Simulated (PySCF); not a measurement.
# SMILES C=C1C=CC=CC=C1Cl, C8H7Cl

Molfile (atoms numbered from 1):
```
C8H7Cl
     RDKit          3D

 16 16  0  0  0  0  0  0  0  0999 V2000
    3.0725    0.1165   -0.0554 C   0  0  0  0  0  0  0  0  0  0  0  0
    1.7942    0.5677   -0.0282 C   0  0  0  0  0  0  0  0  0  0  0  0
    0.7187   -0.4239   -0.0832 C   0  0  0  0  0  0  0  0  0  0  0  0
   -0.6330   -0.3226   -0.0730 C   0  0  0  0  0  0  0  0  0  0  0  0
   -1.4688    0.8487   -0.0015 C   0  0  0  0  0  0  0  0  0  0  0  0
   -1.0596    2.1390    0.0703 C   0  0  0  0  0  0  0  0  0  0  0  0
    0.2870    2.6502    0.0931 C   0  0  0  0  0  0  0  0  0  0  0  0
    1.4838    2.0076    0.0532 C   0  0  0  0  0  0  0  0  0  0  0  0
    2.8737    3.0583    0.1074 Cl  0  0  0  0  0  0  0  0  0  0  0  0
    3.9285    0.7918   -0.0185 H   0  0  0  0  0  0  0  0  0  0  0  0
    3.2720   -0.9581   -0.1163 H   0  0  0  0  0  0  0  0  0  0  0  0
    1.1056   -1.4479   -0.1439 H   0  0  0  0  0  0  0  0  0  0  0  0
   -1.1748   -1.2736   -0.1265 H   0  0  0  0  0  0  0  0  0  0  0  0
   -2.5486    0.6657   -0.0069 H   0  0  0  0  0  0  0  0  0  0  0  0
   -1.8371    2.9089    0.1181 H   0  0  0  0  0  0  0  0  0  0  0  0
    0.3583    3.7404    0.1539 H   0  0  0  0  0  0  0  0  0  0  0  0
  1  2  2  0
  2  3  1  0
  3  4  2  0
  4  5  1  0
  5  6  2  0
  6  7  1  0
  7  8  2  0
  8  9  1  0
  8  2  1  0
  1 10  1  0
  1 11  1  0
  3 12  1  0
  4 13  1  0
  5 14  1  0
  6 15  1  0
  7 16  1  0
M  END
```

Computed, not measured: UKS PBE0/def2-SV(P) four-point reorganisation energy, gas phase (PySCF 2.14.0). Geometry: PBE0/def2-SV(P).

Problem. What is the inner reorganisation energy for hole transfer, with the ionisation energy?

Solution. λ = 0.187 (surface of the oxidised species) + 0.201 (surface of the starting species) = 0.388 eV. The ionisation energy is 7.40 eV vertical and 7.21 eV adiabatic without zero-point energy; at the relaxed geometry of the oxidised species the two energies differ by 7.01 eV. Largest bond changes: C1–C2 1.356 → 1.401 Å, C6–C7 1.441 → 1.402 Å, C4–C5 1.441 → 1.403 Å, C5–C6 1.356 → 1.391 Å, C7–C8 1.359 → 1.393 Å. ⟨S²⟩ of the relaxed oxidised species 0.780.

Problem. What is the inner reorganisation energy for electron transfer, with the electron affinity?

Solution. λ = 0.199 (surface of the reduced species) + 0.200 (surface of the starting species) = 0.399 eV. The electron affinity is 0.34 eV vertical and 0.54 eV adiabatic without zero-point energy; at the relaxed geometry of the reduced species the two energies differ by 0.74 eV. Largest bond changes: C5–C6 1.356 → 1.409 Å, C6–C7 1.441 → 1.399 Å, C7–C8 1.359 → 1.400 Å, C8–Cl9 1.743 → 1.782 Å, C4–C5 1.441 → 1.405 Å. ⟨S²⟩ of the relaxed reduced species 0.770.

The highest occupied orbital of the reduced species is unbound in this basis, so its energies are rough.

A run of the PySCF calculation behind this (16 atoms in its input) took 2.7 s of wall time on one thread of AMD EPYC 9R45, with a peak memory of 0.69 GiB. The host was shared with other jobs, which can slow a run.
